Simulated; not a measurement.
All-electron atom: neutral lead in [Hg] 6p2.

All-electron calculation, scalar-relativistic Kohn-Sham, SOGGA, spin-polarised, spherical densities, finite nucleus; open shells are filled with parallel spins first (spin-orbit coupling, left out, can overturn this in heavy ions); Fermi nuclear charge, rms radius 5.5012 fm. Program: a radial shooting solver on a logarithmic mesh with Libxc functionals.

Energy parts (eV):
total: -567897.86
kinetic: 641357.22
electron-nucleus: -1417669.19
Hartree: 218757.99
exchange-correlation: -10343.89

Orbitals (lengths in bohr, moments of r in powers of bohr; <r^-3> diverges for s and p1/2):
orbital,occ.,eigenvalue (eV),<r^-3>
1s up,1,-88043.31,-
1s down,1,-88043.29,-
2s up,1,-15749.09,-
2s down,1,-15749.09,-
2p up,3,-13516.97,29540
2p down,3,-13516.96,29540
3s up,1,-3780.290,-
3s down,1,-3780.280,-
3p up,3,-3139.877,6852
3p down,3,-3139.866,6852
3d up,5,-2484.645,832.5
3d down,5,-2484.636,832.5
4s up,1,-855.2914,-
4s down,1,-855.2762,-
4p up,3,-645.2849,1686
4p down,3,-645.2682,1686
4d up,5,-401.6924,181.0
4d down,5,-401.6734,181.0
5s up,1,-143.8219,-
5s down,1,-143.7828,-
4f up,7,-132.6850,36.70
4f down,7,-132.6632,36.71
5p up,3,-85.6019,313.6
5p down,3,-85.5618,313.7
5d up,5,-21.0364,21.04
5d down,5,-20.8383,21.31
6s up,1,-12.3453,-
6s down,1,-11.2729,-
6p up,2,-3.8921,19.96
6p down,0,-2.5369,20.42

The highest occupied level is 6p up at -3.892 eV. The electron density at the nucleus is 2.951e+06 e/bohr^3 (large components only). The density falls to 0.001 e/bohr^3 at r = 4.73 bohr. For comparison, the ionisation energy in NIST's Atomic Spectra Database is 7.417 eV (measured). In exact Kohn-Sham theory the highest level is minus the ionisation energy, but local and semilocal functionals leave it too shallow, through self-interaction and a potential that decays too fast; potentials with the right tail come closer. Spin moment in Bohr magnetons: 2.

Timing: the calculation behind this needed 0.27 s of wall time on one thread (processor not recorded).
